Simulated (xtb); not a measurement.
Al$_{2}$Br$_{2}$F$_{4}$, singlet, geometry from GFN2-xTB (such geometries of metal compounds can be far from the true shape); GFN1-xTB run with xtb.

xtb was given this input:
```
$ xtb mol.xyz --gfn 1 --acc 0.1 --json

# file mol.xyz
8

Al     1.55810956    -0.00134451     0.00036310
Al    -1.55809240     0.00136709     0.00731589
Br     0.00155530     1.81553385    -0.01098241
F      2.26190107     0.00238496     1.47426211
F      2.27338087    -0.00628316    -1.46799452
Br    -0.00158050    -1.81556702    -0.00029714
F     -2.25529235     0.00631564     1.48434075
F     -2.27991639    -0.00232106    -1.45783533
```

Output, abridged:

```
   ID    Z sym.   atoms
    1   13 Al     1, 2
    2   35 Br     3, 6
    3    9 F      4, 5, 7, 8

           -------------------------------------------------
          |                Calculation Setup                |
           -------------------------------------------------

molecular fragmentation (1/2 indicates fragments):
11111112
# atoms in fragment 1/2:     7     1
 fragment masses (1/2) :      270.77       19.00
CMA distance (Bohr)    :   5.472
constraining FC (au)   :  0.0500

           -------------------------------------------------
          |                 G F N 1 - x T B                 |
           -------------------------------------------------

          ...................................................
          :                      SETUP                      :
          :.................................................:
          :  # basis functions                  56          :
          :  # atomic orbitals                  52          :
          :  # shells                           20          :
          :  # electrons                        48          :
          :  # halogen bonds                     0          :
          :  max. iterations                   250          :
          :  Hamiltonian                  GFN1-xTB          :
          :  restarted?                      false          :
          :  GBSA solvation                  false          :
          :  PC potential                    false          :
          :  electronic temp.          300.0000000     K    :
          :  accuracy                    0.1000000          :
          :  -> integral cutoff          0.3500000E+02      :
          :  -> integral neglect         0.1000000E-08      :
          :  -> SCF convergence          0.1000000E-06 Eh   :
          :  -> wf. convergence          0.2000000E-05 e    :
          :  Broyden damping             0.4000000          :
          :  net charge                          0          :
          :  unpaired electrons                  0          :
          ...................................................

 iter      E             dE          RMSdq      gap      omega  full diag
   1    -31.3802985 -0.313803E+02  0.702E+00    5.06       0.0  T
   2    -31.4041933 -0.238948E-01  0.379E+00    4.71       1.0  T
   3    -31.3909523  0.132410E-01  0.160E+00    5.18       1.0  T
   4    -31.4080621 -0.171098E-01  0.171E-01    4.82       1.0  T
   5    -31.4084350 -0.372904E-03  0.753E-03    4.87       4.7  T
   6    -31.4084358 -0.735155E-06  0.976E-04    4.87      36.2  T
   7    -31.4084358 -0.712394E-09  0.770E-05    4.87     459.1  T
   8    -31.4084358 -0.830553E-10  0.528E-06    4.87    6696.4  T
   9    -31.4084358 -0.365930E-12  0.165E-07    4.87  100000.0  T

   *** convergence criteria satisfied after 9 iterations ***

         :::::::::::::::::::::::::::::::::::::::::::::::::::::
         ::                     SUMMARY                     ::
         :::::::::::::::::::::::::::::::::::::::::::::::::::::
         :: total energy             -31.351116646506 Eh    ::
         :: gradient norm              0.017509165384 Eh/a0 ::
         :: HOMO-LUMO gap              4.869311991037 eV    ::
         ::.................................................::
         :: SCC energy               -31.408435777359 Eh    ::
         :: -> electrostatic           0.098855687867 Eh    ::
         :: repulsion energy           0.061286760492 Eh    ::
         :: dispersion energy         -0.003967629639 Eh    ::
         :: halogen bond corr.         0.000000000000 Eh    ::
         :: add. restraining           0.000000000000 Eh    ::
         :: total charge               0.000000000000 e     ::
         :::::::::::::::::::::::::::::::::::::::::::::::::::::

           -------------------------------------------------
          |                Property Printout                |
           -------------------------------------------------

    * Orbital Energies and Occupations

         #    Occupation            Energy/Eh            Energy/eV
      -------------------------------------------------------------
         1        2.0000           -0.8453819             -23.0040
       ...           ...                  ...                  ...
        12        2.0000           -0.5461124             -14.8605
        13        2.0000           -0.5441766             -14.8078
        14        2.0000           -0.5400205             -14.6947
        15        2.0000           -0.5359605             -14.5842
        16        2.0000           -0.5322862             -14.4842
        17        2.0000           -0.5252167             -14.2919
        18        2.0000           -0.5229284             -14.2296
        19        2.0000           -0.5214950             -14.1906
        20        2.0000           -0.5144142             -13.9979
        21        2.0000           -0.5139096             -13.9842
        22        2.0000           -0.5111826             -13.9100
        23        2.0000           -0.5108115             -13.8999
        24        2.0000           -0.5035246             -13.7016 (HOMO)
        25                         -0.3245807              -8.8323 (LUMO)
        26                         -0.3126226              -8.5069
        27                         -0.1838394              -5.0025
        28                         -0.1802693              -4.9054
        29                         -0.1789242              -4.8688
        30                         -0.1685897              -4.5876
        31                         -0.1678056              -4.5662
        32                         -0.1666060              -4.5336
        33                         -0.1536197              -4.1802
        34                         -0.1413222              -3.8456
        35                         -0.1330376              -3.6201
       ...                                ...                  ...
        52                          1.0814718              29.4283
      -------------------------------------------------------------
                  HL-Gap            0.1789439 Eh            4.8693 eV
             Fermi-level           -0.4140527 Eh          -11.2669 eV

  Mulliken/CM5 charges         n(s)   n(p)   n(d)
     1Al    0.66480  0.54612   0.729  1.042  0.565
     2Al    0.66480  0.54612   0.729  1.042  0.565
     3Br    0.00552  0.09497   1.891  5.126 -0.023
     4F    -0.33513 -0.32052   1.772  5.563  0.000
     5F    -0.33518 -0.32057   1.772  5.563  0.000
     6Br    0.00552  0.09497   1.891  5.126 -0.023
     7F    -0.33513 -0.32052   1.772  5.563  0.000
     8F    -0.33518 -0.32057   1.772  5.563  0.000

Wiberg/Mayer (AO) data.
largest (>0.10) Wiberg bond orders for each atom

 ---------------------------------------------------------------------------
     #   Z sym  total        # sym  WBO       # sym  WBO       # sym  WBO
 ---------------------------------------------------------------------------
     1  13 Al   3.703 --     5 F    1.064     4 F    1.064     6 Br   0.723
                             3 Br   0.723     2 Al   0.112
     2  13 Al   3.703 --     8 F    1.064     7 F    1.064     3 Br   0.723
                             6 Br   0.723     1 Al   0.112
     3  35 Br   1.612 --     2 Al   0.723     1 Al   0.723
     4   9 F    1.165 --     1 Al   1.064
     5   9 F    1.165 --     1 Al   1.064
     6  35 Br   1.612 --     1 Al   0.723     2 Al   0.723
     7   9 F    1.165 --     2 Al   1.064
     8   9 F    1.165 --     2 Al   1.064
 ---------------------------------------------------------------------------

Topologies differ in total number of bonds
Writing topology from bond orders to xtbtopo.mol

 dipole moment from electron density (au)
     X       Y       Z
  -0.0000  -0.0000  -0.0054  total (Debye):    0.014

           -------------------------------------------------
          | TOTAL ENERGY              -31.351116646506 Eh   |
          | GRADIENT NORM               0.017509165384 Eh/α |
          | HOMO-LUMO GAP               4.869311991037 eV   |
           -------------------------------------------------

normal termination of xtb
```
